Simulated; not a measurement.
Species: SnBrCl, charge 0, singlet. SnBrCl (SMILES [Cl][Sn][Br]).
B3LYP-D3(BJ)/def2-TZVP minimum from the program:
```xyz
3

Sn     0.3046     0.2235     0.8162
Cl     1.0828     1.9084    -0.6872
Br    -0.9610    -1.2462    -0.8323
```
Charge 0, spin multiplicity 1.

Total energies in def2-TZVPP, 18 correlated electrons, 28 frozen orbitals. UHF or UKS for unpaired electrons; spin-orbit terms are left out. Cores are frozen in correlated methods (noble-gas shells, and filled d and f shells in the p block). Past Kr the def2 sets carry scalar-relativistic core potentials. Spin-orbit terms, left out, reach several kcal/mol for Br and I, and more for heavier atoms.

```tsv
method	program	energy (Eh)	minus CCSDT(Q) (mEh)
HF	unnamed code	-3245.40425	481.76
MP2	unnamed code	-3245.82787	58.14
CCSD	unnamed code	-3245.86319	22.82
CCSD(T)	unnamed code	-3245.88371	2.30
CCSDT(Q)	unnamed code	-3245.88601	0.00
```

Rough core times of the program's runs on a shared machine: CCSD(T) under 20 s, CCSDT(Q) 50 min.
